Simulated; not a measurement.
Computed with an electronic-structure code on PBE0-D4/def2-TZVP structures; ΔE is electronic, products minus reactants. CCSD(T)/CBS is the MP2 limit (def2-TZVPP, def2-QZVPP) plus CCSD(T) − MP2 in def2-TZVPP, frozen cores. This one scheme is used for every species. DFT in def2-TZVPP. def2 core potentials past Kr. For Sn outer-core shells are correlated without core-valence functions, which leaves a few kJ/mol of doubt a bond. One conformer a species, not always the lowest.

Reaction (ligand exchange at the Sn–C bond): `CS[CH2][SnH3]` + `N=C=O` → `O=C=[N][SnH3]` + `CSC`

| level | ΔE (kcal/mol) |
| --- | --- |
| r2SCAN | -15.8 |
| PBE0 | -15.6 |

Question: What does CCSD(T)/CBS give? (Estimate.)

Answer: the program gave: -15.5 kcal/mol. The listed levels differ from it by -0.3, -0.1 kcal/mol.

Largest T1 diagnostic among the species: 0.018.

From PBE to PBE0 (25 % exact exchange), in def2-TZVPP and without D4, ΔE moves by −1.3 kcal/mol. In def2-TZVPP, CCSD(T) changes the Hartree–Fock value by +6.9 kcal/mol (the triples alone add +0.9 kcal/mol) and MP2 changes it by +7.2 kcal/mol.

CCSD(T)/CBS has its own doubt, a few kJ/mol and more with outer-core shells, so smaller differences from it don't rank the levels.

Wall-clock times of runs on species here (4 to 12 atoms): PBE0-D4/def2-TZVPP single point (4 runs), 1.1 to 3.1 s each; PBE0-D4/def2-TZVP vibrational analysis (3 runs), 16 to 67 s each. They ran on 2 to 4 threads of Arm Neoverse V2 (where recorded). Some hosts were shared with other jobs. The program was a development build.
